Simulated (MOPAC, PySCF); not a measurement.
CH$_{5}$NSi$_{2}$, SMILES `[SiH2]=CN=[SiH2]` (Si–C–N–Si torsion 180°), neutral singlet in the gas phase. 

Z-matrix (Å, degrees):
```
C
N 1 1.3519
H 1 1.0958 2 120.05
Si 2 1.6043 1 138.65 3 -0.15
Si 1 1.7421 3 117.11 2 -179.94
H 4 1.4674 2 117.90 1 -179.94
H 5 1.4718 1 122.56 3 179.78
H 5 1.4734 7 117.26 1 179.75
H 4 1.4835 6 115.22 2 -179.96
```
Charge 0, multiplicity 1.

All levels are single points at this geometry (B3LYP-D3(BJ)/def2-TZVP); Pople sets use spherical d functions. Orbital energies aren't observables, and empty levels follow the basis.

B3LYP/6-31G* in PySCF gives dipole (D) = 1.08.

**Question.** Estimate the dipole (D) from each of these levels: B3LYP-D3(BJ)/def2-TZVP in PySCF; PBE-D3(BJ)/def2-TZVP in PySCF; B3LYP/6-311+G** in PySCF; AM1 in MOPAC; PM6 in MOPAC.

**Answer.** 
```csv
level,dipole (D)
B3LYP-D3(BJ)/def2-TZVP in PySCF,0.97
PBE-D3(BJ)/def2-TZVP in PySCF,0.81
B3LYP/6-311+G** in PySCF,1.04
AM1 in MOPAC,1.11
PM6 in MOPAC,0.64
```
